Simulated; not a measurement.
All-electron atom: Cm55+ in [Kr] 4d5. Method: scalar-relativistic Kohn-Sham, SCAN, spin-polarised, spherical densities, finite nucleus; open shells are filled with parallel spins first (spin-orbit coupling, left out, can overturn this in heavy ions); meta-GGA in the generalised Kohn-Sham scheme; Fermi nuclear charge, rms radius 5.8153 fm; computed with a radial shooting solver on a logarithmic mesh with Libxc functionals.

Unscreened Slater integrals over Kohn-Sham orbitals (cm^-1). They are taken over the spin-up orbitals.

integral,value
"F0(4d,4d)",676030
"F2(4d,4d)",343510
"F4(4d,4d)",234460
"F0(4d,4p)",672960
"F2(4d,4p)",343180
"G1(4d,4p)",424950
"G3(4d,4p)",273100
"F0(4d,4s)",690510
"G2(4d,4s)",343630
"F0(4d,3d)",862910
"F2(4d,3d)",261690
"F4(4d,3d)",132760
"G0(4d,3d)",82147
"G2(4d,3d)",106420
"G4(4d,3d)",84383
"F0(4p,4p)",672120
"F2(4p,4p)",348390
"F0(4p,4s)",689000
"G1(4p,4s)",459490
"F0(4p,3d)",849930
"F2(4p,3d)",248360
"G1(4p,3d)",79905
"G3(4p,3d)",81415
"F0(4s,4s)",708180
"F0(4s,3d)",882850
"G2(4s,3d)",87542
"F0(3d,3d)",1540200
"F2(3d,3d)",789500
"F4(3d,3d)",509120

Derived for the open shells (J is the average intra-shell exchange parameter used in DFT+U). 4d: Racah B = F2/49 - 5 F4/441 = 4352 cm^-1, C = 35 F4/441 = 18610 cm^-1, C/B = 4.28, F4/F2 = 0.683, J = (F2 + F4)/14 = 41280 cm^-1.

Timing: the calculation behind this took 0.18 s of wall time on one thread (processor not recorded).
